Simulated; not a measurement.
Results of a calculation; reference values are marked as such.
Coulomb parameter of the 5f shell of the americium ion Am2+ in the model configuration [Rn] 5f5.5 7p1.5, as a second difference U = [E(n + 0.5) + E(n - 0.5) - 2 E(n)] / (0.5)^2 with all orbitals relaxed. "Bare": the charge of the atom changes with n. "Screened": the 7p shell takes up the change at fixed total charge, which measures U(5f,5f) + U(7p,7p) - 2 U(5f,7p). Code: a radial shooting solver on a logarithmic mesh with Libxc functionals. Model: scalar-relativistic Kohn-Sham, BLYP, spin-unpolarised, spherical densities, finite nucleus; Fermi nuclear charge, rms radius 5.9048 fm.

| case | configuration | E - E(n) (eV) |
|---|---|---|
| start | [Rn] 5f5.5 7p1.5 | 0.000 |
| bare +0.5 | [Rn] 5f6 7p1.5 | -11.300 |
| bare -0.5 | [Rn] 5f5 7p1.5 | 14.726 |
| screened +0.5 | [Rn] 5f6 7p1 | -6.018 |
| screened -0.5 | [Rn] 5f5 7p2 | 7.404 |

U(bare) = 13.707 eV, U(screened by 7p) = 5.543 eV, against the Slater integral F0(5f,5f) = 20.267 eV with frozen orbitals.

Cost: 5 timed runs behind this took 0.18 to 0.23 s of wall time each (median 0.18 s), on one thread (processor not recorded).
